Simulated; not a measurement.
A set of 12 reactions (redistribution), with CCSD(T)/CBS values in kJ/mol:

```json
{"reaction": "`C[O][W](=[O])([OH])([Cl])[Cl]` + `O[Si]O` → `[O]=[W]([OH])([OH])([Cl])[Cl]` + `CO[Si]O`", "ΔE": "22.7"}
{"reaction": "`B[SiH](O)OC` + `C[SiH2]N(C)[SiH3]` → `BN([SiH3])[SiH2]C` + `CO[SiH](C)O`", "ΔE": "-251.8"}
{"reaction": "`[SiH3][S][AlH][SH]` + `CO[SiH2]F` → `C[O][AlH][SH]` + `F[SiH2]S[SiH3]`", "ΔE": "31.7"}
{"reaction": "`F[SiH](F)[SiH](Cl)Cl` + `CO[SiH](O)[SiH3]` → `O[SiH](F)[SiH](Cl)Cl` + `CO[SiH](F)[SiH3]`", "ΔE": "-10.2"}
{"reaction": "`C=C[SiH](O)Cl` + `C[SiH2][GeH2][OH]` → `C=C[SiH](O)[GeH2][OH]` + `C[SiH2]Cl`", "ΔE": "10.5"}
{"reaction": "`[F][Al]([SiH3])[Cl]` + `O[SiH2][SiH2][SnH3]` → `[SiH3][Al]([Cl])[SnH3]` + `O[SiH2][SiH2]F`", "ΔE": "61.7"}
{"reaction": "`[CH3][Ta]([NH2])(=[S])[Cl]` + `Cl[SiH2]S[SiH](Cl)Cl` → `[NH2][Ta](=[S])([Cl])[Cl]` + `C[SiH2]S[SiH](Cl)Cl`", "ΔE": "-82.0"}
{"reaction": "`[F][AlH][SiH2][SiH2][AlH2]` + `C#C[SiH3]` → `C#[C][AlH][F]` + `[AlH2][SiH2][SiH2][SiH3]`", "ΔE": "23.2"}
{"reaction": "`[OH][GaH2]` + `B[CH2][AlH][OH]` → `B[CH2][GaH2]` + `[OH][AlH][OH]`", "ΔE": "-57.2"}
{"reaction": "`FB(Cl)OC(F)(F)F` + `N#CBF` → `N#CB(F)Cl` + `FBOC(F)(F)F`", "ΔE": "-16.7"}
{"reaction": "`F[SiH2]N[Si](F)(Cl)Cl` + `[AlH3]` → `F[SiH](Cl)Cl` + `F[SiH2][NH][AlH2]`", "ΔE": "-37.4"}
{"reaction": "`[OH][Al]([SiH3])[Cl]` + `[CH3][Ge]([OH])([OH])[Cl]` → `[SiH3][Al]([Cl])[Cl]` + `[CH3][Ge]([OH])([OH])[OH]`", "ΔE": "14.9"}
```

Computed with an electronic-structure code on PBE0-D4/def2-TZVP structures; ΔE is electronic, products minus reactants. CCSD(T)/CBS adds triple-zeta CCSD(T) − MP2 to the extrapolated MP2 energy (def2 sets, frozen cores). This one scheme is used for every species. DFT in def2-TZVPP. B3LYP here is the variant with VWN-RPA as its local correlation; programs differ in this. def2 core potentials past Kr. For Ga, Ge, Sn, Ta, W outer-core shells are correlated without core-valence functions, which leaves a few kJ/mol of doubt a bond. Scalar relativity is left out up to krypton. Each species was taken in one conformer, which may not be the lowest. Close contacts that the SMILES don't draw, and that count in the energies: Al···F 1.96 Å in `[F][AlH][SiH2][SiH2][AlH2]`; H···Al 2.01 Å in `[AlH2][SiH2][SiH2][SiH3]`.

Give the mean, mean absolute and largest difference (level minus CCSD(T)/CBS, kJ/mol) for: r2SCAN-D4, ωB97X-V, ωB97M-V, B2PLYP, PBE, PBE0, B3LYP, HF/def2-TZVPP, MP2/def2-TZVPP, CCSD/def2-TZVPP, HF/def2-QZVPP, SCS-MP2/def2-QZVPP, HF/CBS(def2), CCSD/CBS(def2). (An estimate is asked.)

The program gave:
```csv
level,mean,mean absolute,largest
r2SCAN-D4,-0.2,3.1,7.8
ωB97X-V,0.7,2.9,7.5
ωB97M-V,-0.2,2.2,-4.7
B2PLYP,-1.0,2.6,-5.5
PBE,-0.4,5.0,12.1
PBE0,-0.3,3.2,6.6
B3LYP,-1.1,4.0,-7.1
HF/def2-TZVPP,0.3,5.5,-19.8
MP2/def2-TZVPP,-1.0,2.9,-10.0
CCSD/def2-TZVPP,0.4,1.2,-3.6
HF/def2-QZVPP,0.5,5.4,-19.0
SCS-MP2/def2-QZVPP,-0.6,1.4,-4.7
HF/CBS(def2),0.5,5.4,-18.9
CCSD/CBS(def2),0.1,1.3,3.4
```

The largest T1 diagnostic in the set is 0.021, for `C[O][W](=[O])([OH])([Cl])[Cl]` (customary mark 0.02).

CCSD(T)/CBS is a level of theory with its own doubt, and the functionals carry their triple-zeta basis error, so these figures describe this set and don't rank the functionals.

Wall times of runs on species here (4 to 16 atoms): PBE0-D4/def2-TZVPP single point (48 runs), 0.35 to 22 s each on 2 to 4 threads, plus one NVIDIA H100 GPU for 8 of the runs; wB97X-V/def2-TZVPP single point (48 runs), 1.1 to 25 s each on 2 to 4 threads, plus one NVIDIA H100 GPU for 8 of the runs; CCSD(T)/def2-QZVPP single point (8 runs), 4.3 s to 2.1 min each on 2 to 4 threads, plus one NVIDIA H100 GPU for 5 of the runs; wB97M-V/def2-TZVPP single point (48 runs), 1.4 to 37 s each on 2 to 4 threads, plus one NVIDIA H100 GPU for 8 of the runs; PBE0-D4/def2-TZVP relaxation (48 runs), 1.1 s to 4 min each on 2 to 4 threads, plus one NVIDIA H100 GPU for 11 of the runs; PBE0-D4/def2-TZVP vibrational analysis (39 runs), 6 s to 8.5 min each on 2 to 4 threads, plus one NVIDIA H100 GPU for 5 of the runs. They ran on various AMD EPYC, Arm Neoverse and Intel Xeon processors (where recorded). Some hosts and some GPUs were shared, so the times are rough. The program was a development build.
